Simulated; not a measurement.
Input (B3LYP-D3(BJ)/def2-TZVP):

Input:
```yaml
crystal:
  periodic: [false, false, false]
  atoms:
    - {symbol: Li, position_ang: [-1.00458743, -0.81444877, -0.79931085]}
    - {symbol: O, position_ang: [0.15617131, 0.15912813, 0.15412329]}
    - {symbol: H, position_ang: [0.77920374, 0.67564238, 0.66707509]}
basis:
  gaussian:
    orbitals: def2-TZVP
hamiltonian:
  xc: b3lyp
  dispersion: d3bj
total_charge: -1
magnetization: {spin_polarized: true, initial_magnetization: 1}
relax: {f_tol: 0.002, max_steps: 150}
```

Output:

```
WARN dft: RAYON_NUM_THREADS=1 ignored (pool sized by the plan → 1); use --threads N
Functional definition: B3LYP
integrals: 0.01 GiB planned
324 factors; their error is unknown
mean field: 0.11 GiB planned
mean field evaluation 1: about -2255.3423 eV, gradient 4.5e1 eV
mean field evaluation 2: about -2232.5216 eV, gradient 9.8e1 eV
mean field evaluation 4: about -2269.4781 eV, gradient 8.1e0 eV
mean field evaluation 8: about -2269.8670 eV, gradient 1.2e-1 eV
mean field evaluation 16: about -2269.8706 eV, gradient 1.9e-5 eV
mean field -2269.87058105 eV, -83.4162052800 hartree, gradient 1.9e-5 eV, S^2 0.750227; 2 other end points of the search recorded, 0 dependent functions left out
the calculation of the forces begins
reference -2269.87076827 eV, -83.4162121603 hartree; 7, 6 occupied and 44, 45 virtual orbitals, 324 factors
relax step   1: F+E_penalty+E_count = -2269.90165562 eV  Δ(F+E_penalty+E_count) = +0.000e0 eV  max|allowed force component| = 8.066e-1 eV/Å  Δτ_max = 0.0000 Å  (92 SCF iters, accepted)
these checks for a lower state are left out or cut short: starts, cluster_reference, orbital_swaps, neighbouring_geometries, increment
integrals: 0.01 GiB planned
324 factors; their error is unknown
mean field: 0.11 GiB planned
mean field evaluation 32: about -2269.9390 eV, gradient 9.7e-3 eV
mean field -2269.94294834 eV, -83.4188647291 hartree, gradient 9.8e-6 eV, S^2 0.750213; 0 other end points of the search recorded, 0 dependent functions left out
the calculation of the forces begins
reference -2269.94313220 eV, -83.4188714858 hartree; 7, 6 occupied and 44, 45 virtual orbitals, 324 factors
relax step   2: F+E_penalty+E_count = -2269.97426586 eV  Δ(F+E_penalty+E_count) = -7.261e-2 eV  max|allowed force component| = 5.187e-1 eV/Å  Δτ_max = 0.0475 Å  (28 SCF iters, accepted)
these checks for a lower state are left out or cut short: starts, cluster_reference, orbital_swaps, neighbouring_geometries, increment
integrals: 0.01 GiB planned
324 factors; their error is unknown
mean field: 0.11 GiB planned
mean field -2269.97289076 eV, -83.4199650924 hartree, gradient 4.9e-6 eV, S^2 0.750195; 0 other end points of the search recorded, 0 dependent functions left out
the calculation of the forces begins
reference -2269.97306983 eV, -83.4199716734 hartree; 7, 6 occupied and 44, 45 virtual orbitals, 324 factors
relax step   3: F+E_penalty+E_count = -2270.00450095 eV  Δ(F+E_penalty+E_count) = -3.024e-2 eV  max|allowed force component| = 2.383e-1 eV/Å  Δτ_max = 0.0744 Å  (28 SCF iters, accepted)
these checks for a lower state are left out or cut short: starts, cluster_reference, orbital_swaps, neighbouring_geometries, increment
integrals: 0.01 GiB planned
324 factors; their error is unknown
mean field: 0.11 GiB planned
mean field -2269.97802418 eV, -83.4201537422 hartree, gradient 1.9e-5 eV, S^2 0.750199; 0 other end points of the search recorded, 0 dependent functions left out
the calculation of the forces begins
reference -2269.97820446 eV, -83.4201603673 hartree; 7, 6 occupied and 44, 45 virtual orbitals, 324 factors
relax step   4: F+E_penalty+E_count = -2270.00957085 eV  Δ(F+E_penalty+E_count) = -5.070e-3 eV  max|allowed force component| = 3.248e-3 eV/Å  Δτ_max = 0.0189 Å  (29 SCF iters, accepted)
these checks for a lower state are left out or cut short: starts, cluster_reference, orbital_swaps, neighbouring_geometries, increment
integrals: 0.01 GiB planned
324 factors; their error is unknown
mean field: 0.11 GiB planned
mean field -2269.97802553 eV, -83.4201537918 hartree, gradient 1.5e-5 eV, S^2 0.750199; 0 other end points of the search recorded, 0 dependent functions left out
the calculation of the forces begins
reference -2269.97820582 eV, -83.4201604174 hartree; 7, 6 occupied and 44, 45 virtual orbitals, 324 factors
relax step   5: F+E_penalty+E_count = -2270.00957151 eV  Δ(F+E_penalty+E_count) = -6.618e-7 eV  max|allowed force component| = 6.711e-4 eV/Å  Δτ_max = 0.0002 Å  (19 SCF iters, accepted)
integrals: 0.01 GiB planned
324 factors; their error is unknown
mean field: 0.11 GiB planned
mean field evaluation 64: about -2269.8821 eV, gradient 4.1e0 eV
mean field -2269.97802553 eV, -83.4201537918 hartree, gradient 1.5e-5 eV, S^2 0.750199; 1 other end points of the search recorded, 0 dependent functions left out
the calculation of the forces begins
reference -2269.97820582 eV, -83.4201604174 hartree; 7, 6 occupied and 44, 45 virtual orbitals, 324 factors
Total energy: -2270.00975180 eV, -83.4213197109 hartree
Atom 0 at    -0.937900    -0.758638    -0.744511 Å, force    -0.000184     0.000237    -0.000229 eV/Å
Atom 1 at     0.124524     0.132619     0.128122 Å, force     0.000471    -0.000671     0.000598 eV/Å
Atom 2 at     0.744164     0.646341     0.638276 Å, force    -0.000287     0.000434    -0.000369 eV/Å
Dipole moment:     0.841715     0.704001     0.691768 e Å
```
